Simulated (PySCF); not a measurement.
C2H5FSi2. Atoms are numbered in the order given.

```xyz
10

C      2.0520     1.9305     0.2615
C      1.3307     1.0186    -0.0901
Si     0.1723    -0.3181    -0.5819
F      0.8060    -1.7545    -0.1336
Si    -1.8475    -0.0057     0.5351
H      2.6967     2.7368     0.5705
H      0.0416    -0.3266    -2.0621
H     -2.8140    -1.0880     0.1890
H     -1.6038    -0.0055     2.0058
H     -2.4173     1.3118     0.1257
```
Charge 0, spin multiplicity 1.

The structure is a stationary point at ωB97X-D3(BJ)/def2-SVP. The structure was generated by enumeration; whether it is a known compound was not checked.

Computed with PBE/def2-TZVP in PySCF.

ESP charges are fitted to the potential on shells at 1.4 to 2.0 van der Waals radii. Atomic charges (e):

```json
[
 {"atom": "C1", "ESP fit": "-0.33", "meta-Löwdin": "[?]", "IAO": "-0.17", "Löwdin": "-0.07"},
 {"atom": "C2", "ESP fit": "-0.11", "meta-Löwdin": "-0.29", "IAO": "-0.34", "Löwdin": "-0.20"},
 {"atom": "Si3", "ESP fit": "0.47", "meta-Löwdin": "[?]", "IAO": "0.94", "Löwdin": "0.08"},
 {"atom": "F4", "ESP fit": "-0.24", "meta-Löwdin": "[?]", "IAO": "-0.52", "Löwdin": "0.01"},
 {"atom": "Si5", "ESP fit": "-0.03", "meta-Löwdin": "0.15", "IAO": "0.23", "Löwdin": "0.13"},
 {"atom": "H6", "ESP fit": "0.30", "meta-Löwdin": "0.18", "IAO": "0.21", "Löwdin": "0.13"},
 {"atom": "H7", "ESP fit": "-0.07", "meta-Löwdin": "-0.09", "IAO": "-0.12", "Löwdin": "-0.02"},
 {"atom": "H8", "ESP fit": "0.00", "meta-Löwdin": "[?]", "IAO": "-0.08", "Löwdin": "-0.02"},
 {"atom": "H9", "ESP fit": "0.01", "meta-Löwdin": "[?]", "IAO": "-0.08", "Löwdin": "-0.02"},
 {"atom": "H10", "ESP fit": "-0.01", "meta-Löwdin": "[?]", "IAO": "-0.08", "Löwdin": "-0.02"}
]
```

Some entries are withheld; supply them. (Estimate from the structure and the level; the computed values follow.)


- C1, meta-Löwdin: -0.13
- Si3, meta-Löwdin: 0.82
- F4, meta-Löwdin: -0.48
- H8, meta-Löwdin: -0.05
- H9, meta-Löwdin: -0.05
- H10, meta-Löwdin: -0.05

Give the Mayer and Wiberg (Löwdin basis) orders of the bonds. (The exact figures need the calculation; the answer reports its results.)


```csv
bond,Mayer,Wiberg
C1–C2,2.62,2.98
C2–Si3,1.05,1.18
Si3–F4,1.14,1.70
Si3–Si5,0.93,1.10
C1–H6,0.98,0.92
Si3–H7,0.90,0.89
Si5–H8,0.94,0.96
Si5–H9,0.94,0.95
Si5–H10,0.93,0.95
```
